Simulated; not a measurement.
Consider the β-hydride elimination: `CO[SiH2][GeH3]` → `[SiH3][GeH3]` + `C=O`.

Gas-phase electronic energies from the program, PBE0-D4/def2-TZVP geometries. CCSD(T)/CBS is the MP2 limit (def2-TZVPP, def2-QZVPP) plus CCSD(T) − MP2 in def2-TZVPP, frozen cores. This one scheme is used for every species. Functionals use def2-TZVPP. For Ge outer-core shells are correlated without core-valence functions, which leaves a few kJ/mol of doubt a bond. Scalar relativity is left out up to krypton. Each species was taken in one conformer, which may not be the lowest.

`CO[SiH2][GeH3]`:

Cartesian coordinates in Å:
```
C 0.042 -0.435 -1.950
O 0.255 -1.244 -0.817
Si 0.780 -0.643 0.622
Ge -0.755 0.919 1.572
H -0.252 -1.081 -2.779
H -0.757 0.295 -1.780
H 0.952 0.105 -2.236
H 0.947 -1.814 1.516
H 2.095 0.043 0.450
H -0.954 2.148 0.666
H -0.217 1.422 2.924
H -2.135 0.284 1.813
```

`[SiH3][GeH3]`:

Cartesian coordinates in Å:
```
Si 0.057 0.900 -0.792
Ge -0.056 -0.884 0.777
H -0.423 0.442 -2.122
H 1.460 1.376 -0.925
H -0.793 2.033 -0.339
H -1.504 -1.378 0.929
H 0.445 -0.423 2.156
H 0.813 -2.066 0.316
```

`C=O`:

```xyz
4

C    -0.005    0.001    0.000
O     1.141   -0.336   -0.050
H    -0.702   -0.157   -0.847
H    -0.435    0.492    0.897
```

```tsv
species	BHLYP-D4 energy (Eh)
`CO[SiH2][GeH3]`	-2484.64411
`[SiH3][GeH3]`	-2370.08148
`C=O`	-114.48825
```

**Question.** Work out ΔE.

**Answer.** ΔE = (-2370.08148) + (-114.48825) − (-2484.64411) = 0.07438 Eh = +195.3 kJ/mol. CCSD(T)/CBS gives +186.7 kJ/mol.

**Question.** What do rigid-rotor, harmonic-oscillator terms from PBE0-D4/def2-TZVP frequencies (298.15 K, 1 bar) make of the CCSD(T)/CBS value? (Estimate.)

**Answer.** The calculation gave: ΔZPE = -22.3 kJ/mol, ΔH = +167.1 kJ/mol, ΔS = 135 J/(mol·K), ΔG = +126.8 kJ/mol.

Largest T1 diagnostic among the species: 0.015.

In def2-TZVPP, CCSD(T) changes the Hartree–Fock value by +13.1 kJ/mol (the triples alone add −1.0 kJ/mol) and MP2 changes it by +23.9 kJ/mol. The D4 term adds +13.4 kJ/mol with B3LYP and +7.4 kJ/mol with PBE0; it sums over pairs of atoms, weighted by their polarisabilities, and B3LYP, whose exchange is more repulsive, gets the larger term.

B3LYP here is the variant with VWN-RPA as its local correlation; programs differ in this.

Wall-clock times of runs on species here (4 to 12 atoms): PBE0-D4/def2-TZVPP single point (3 runs), 0.35 to 3.7 s each; BHLYP-D4/def2-TZVPP single point (3 runs), 0.35 to 3.8 s each; PBE0-D4/def2-TZVP relaxation (3 runs), 3.3 to 44 s each; CCSD(T)/def2-TZVPP single point (3 runs), 1 s to 3.8 min each; MP2/def2-QZVPP single point (2 runs), 5.5 to 29 s each; PBE0-D4/def2-TZVP vibrational analysis (3 runs), 4 s to 2.8 min each. They ran on 2 to 4 threads of Arm Neoverse V1 (where recorded). Some hosts were shared, and the program was a development build.
